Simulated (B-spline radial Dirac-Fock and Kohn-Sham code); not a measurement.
**Scattering functions of Re**

System: the Re atom, configuration [Xe] 4f14 5d7 (not the ground configuration).

The computed values come from a B-spline atomic structure program: configuration-average Dirac-Fock orbitals. f₀ is the Fourier transform of the spherical electron density, S the Waller-Hartree incoherent function, and s = sin θ/λ. The electron scattering factor follows from the Mott-Bethe formula f_e = 0.023934 Å⁻¹·(Z − f₀)/s².

```tsv
s (Å⁻¹)	f₀	S	f_e (Å)
0	75.000	0.000	–
0.07	72.932	2.495	10.102
0.09	71.746	3.705	9.616
0.11	70.404	4.924	9.091
0.14	68.212	6.661	8.289
0.17	65.916	8.267	7.523
0.21	62.832	10.271	6.604
0.26	59.086	12.687	5.634
0.32	54.871	15.531	4.705
0.39	50.404	18.725	3.870
0.48	45.357	22.500	3.079
0.59	40.091	26.479	2.400
0.73	34.470	30.645	1.820
0.91	28.594	35.111	1.341
1.12	23.398	39.608	0.985
1.38	19.107	44.438	0.702
1.71	15.922	49.628	0.484
2.11	13.431	54.452	0.331
2.61	10.753	58.594	0.226
3.22	8.031	62.015	0.155
3.97	5.983	64.970	0.105
4.91	4.790	67.561	0.070
6.06	3.924	69.702	0.046
```

f₀ starts at the number of electrons, 75, and has fallen to half at s ≈ 0.65 Å⁻¹. The sum of ⟨r²⟩ over the electrons is 62.36 bohr². It fixes the forward electron scattering factor, f_e(0) = (a₀/3)Σ⟨r²⟩ = 11.000 Å.
